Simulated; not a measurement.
Computed with an electronic-structure code on PBE0-D4/def2-TZVP structures; ΔE is electronic, products minus reactants. CCSD(T)/CBS adds triple-zeta CCSD(T) − MP2 to the extrapolated MP2 energy (def2 sets, frozen cores). DFT in def2-TZVPP. B3LYP here is the variant with VWN-RPA as its local correlation; programs differ in this. Each species was taken in one conformer, which may not be the lowest.

Reaction (redistribution): `BCB(C)Cl` + `NBCl` → `CB(Cl)Cl` + `BCBN`

Task: Is it downhill or uphill in electronic energy at CCSD(T)/CBS, and by how much? (An estimate is asked.)

Result: Computed: Uphill: ΔE = +8.8 kJ/mol.

Task: What do these levels give: r2SCAN-D4, PBE0-D4, B3LYP-D4, PBE, PBE0, HF/def2-TZVPP, SCS-MP2/def2-TZVPP, CCSD/def2-TZVPP, CCSD(T)/def2-TZVPP, SCS-MP2/def2-QZVPP, MP2/CBS(def2), CCSD/CBS(def2)? (Best estimate.)

Result: The calculation gave: r2SCAN-D4 7.2, PBE0-D4 7.6, B3LYP-D4 8.2, PBE 4.1, PBE0 6.6, HF/def2-TZVPP 14.0, SCS-MP2/def2-TZVPP 8.5, CCSD/def2-TZVPP 9.3, CCSD(T)/def2-TZVPP 8.2, SCS-MP2/def2-QZVPP 9.0, MP2/CBS(def2) 8.7, CCSD/CBS(def2) 9.9 kJ/mol.

Largest T1 diagnostic among the species: 0.012.

In def2-TZVPP, CCSD(T) changes the Hartree–Fock value by −5.8 kJ/mol (the triples alone add −1.1 kJ/mol) and MP2 changes it by −5.9 kJ/mol.

Wall-clock times of runs on species here (6 to 12 atoms): PBE0-D4/def2-TZVPP single point (4 runs), 1.6 to 3.3 s each; PBE0-D4/def2-TZVP vibrational analysis (3 runs), 52 s to 2.4 min each. They ran on 2 to 4 threads of Arm Neoverse V1 (where recorded). Some hosts were shared, so the times are rough. The program was a development build.
